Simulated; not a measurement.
## A family of molecules: the dipole moment

One atom is swapped for its congeners: C3H7F (2-fluoropropane) `CC(C)F`; C3H7Cl `CC(C)Cl`; C3H7Br (2-bromopropane) `CC(C)Br`; C3H7I (2-iodopropane) `CC(C)I`. All are singlets with charge 0.

Shapes, held fixed at every level: PBE0-D4/def2-TZVP. Programs: an electronic-structure code. Values in D.

(1) How should the dipole moment change along the series?

## Answers

(1) At wB97M-V/def2-TZVPP the dipole moment isn't monotonic: it is largest for Br and smallest for F (2.27 and 1.89 D). Every level shows the same order. Measured values: NIST CCCBDB. For atoms past krypton def2 sets carry core potentials with scalar relativity. Relativity is left out for Br unless named.

| level | C3H7F | C3H7Cl | C3H7Br | C3H7I |
| --- | --- | --- | --- | --- |
| PBE-D4/def2-TZVPP | 1.78 | 2.06 | 2.21 | 2.16 |
| r2SCAN-D4/def2-TZVPP | 1.85 | 2.18 | 2.35 | 2.32 |
| B3LYP-D4/def2-TZVPP | 1.90 | 2.12 | 2.27 | 2.20 |
| wB97M-V/def2-TZVPP | 1.89 | 2.12 | 2.27 | 2.18 |
| measured | – | 2.17 | 2.21 | – |

Timing: 16 timed runs behind this (inputs of 11 atoms) needed 2 to 16 s of wall time each (median 4.4 s), on 2 to 4 threads of Arm Neoverse V1 or Arm Neoverse V2 (where recorded). Some hosts were shared, so the times are rough. The program was a development build.
